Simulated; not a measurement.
Reaction (ligand exchange at the Si–C bond): `NB([SiH3])C[SiH3]` + `CC(C)S` → `CC(C)S[SiH3]` + `CB(N)[SiH3]`

Gas-phase electronic energies from the program, PBE0-D4/def2-TZVP geometries. CCSD(T)/CBS is the MP2 limit (def2-TZVPP, def2-QZVPP) plus CCSD(T) − MP2 in def2-TZVPP, frozen cores. DFT in def2-TZVPP. B3LYP here is the variant with VWN-RPA as its local correlation; programs differ in this. One conformer a species, not always the lowest.

| level | ΔE (eV) |
| --- | --- |
| PBE-D4 | -0.52 |
| B3LYP-D4 | -0.51 |
| ωB97M-V | -0.49 |
| PBE0 | -0.52 |
| CCSD/def2-TZVPP | -0.47 |
| HF/def2-QZVPP | -0.51 |
| SCS-MP2/def2-QZVPP | -0.51 |
| MP2/CBS(def2) | -0.54 |

(1) What does CCSD(T)/CBS give? (Estimate.)

Largest T1 diagnostic among the species: 0.013.

## Answers

(1) The program gave: -0.51 eV. The listed levels differ from it by -0.01, 0.00, 0.02, -0.01, 0.04, 0.00, 0.00, -0.03 eV.

CCSD(T)/CBS has its own doubt, a few kJ/mol and more with outer-core shells, so smaller differences from it don't rank the levels.

Wall-clock times of runs on species here: PBE0-D4/def2-TZVP vibrational analysis (2 runs), 93 s to 3.9 min each. They ran on 2 to 4 threads of Arm Neoverse V1 (where recorded). Some shared hosts; development build.
